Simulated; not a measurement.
Ra, configuration [Rn] 6d0.5 7s1.5 (fractional occupations, a model configuration). Calculated with a radial shooting solver on a logarithmic mesh with Libxc functionals: scalar-relativistic Kohn-Sham, PBE, spin-polarised, spherical densities, point nucleus; open shells are filled with parallel spins first (spin-orbit coupling, left out, can overturn this in heavy ions). Some entries of the table are withheld. Estimate them.

orbital,occ.,eigenvalue (eV),<1/r> (bohr^-1),<r^2> (bohr^2)
1s up,1,-104243.9,113.8,0.0002957
1s down,1,-104243.9,113.8,0.0002957
2s up,1,-19157.14,26.77,0.004446
2s down,1,-19157.14,26.77,0.004446
2p up,3,-16132.95,22.83,0.003896
2p down,3,-16132.95,22.83,0.003896
3s up,1,-4751.786,9.896,0.02850
3s down,1,-4751.784,9.896,0.02850
3p up,3,-3902.636,8.773,0.03012
3p down,3,-3902.634,8.773,0.03012
3d up,5,-3117.435,8.180,0.02502
3d down,5,-3117.431,8.180,0.02502
4s up,1,-1165.619,4.297,0.1333
4s down,1,-1165.614,4.297,0.1333
4p up,3,-887.9229,3.815,0.1543
4p down,3,-887.9186,3.815,0.1543
4d up,5,-592.0229,3.443,0.1700
4d down,5,-592.0179,3.443,0.1700
4f up,7,-272.2188,3.086,0.1772
4f down,7,-272.2134,3.086,0.1772
5s up,1,-242.1738,1.892,0.5980
5s down,1,-242.1600,1.892,0.5980
5p up,3,-159.3397,1.633,0.7652
5p down,3,-159.3253,1.633,0.7652
5d up,5,-68.9180,1.322,1.130
5d down,5,-68.9009,1.322,1.129
6s up,1,-34.7025,0.7782,3.145
6s down,1,-34.6306,0.7794,3.133
6p up,3,(1),0.6093,5.009
6p down,3,(2),0.6122,4.957
7s up,1,-3.3801,0.2620,25.51
7s down,0.5,-2.9326,0.2606,26.05
6d up,0.5,-1.3691,0.2988,23.35
6d down,0,-0.9693,0.2991,24.18

Answer. 
(1) 6p up eigenvalue (eV): -16.3966
(2) 6p down eigenvalue (eV): -16.2333

The calculation behind this took 0.5 s of wall time on one thread of Arm Neoverse N1. The host was shared, so the time is rough.
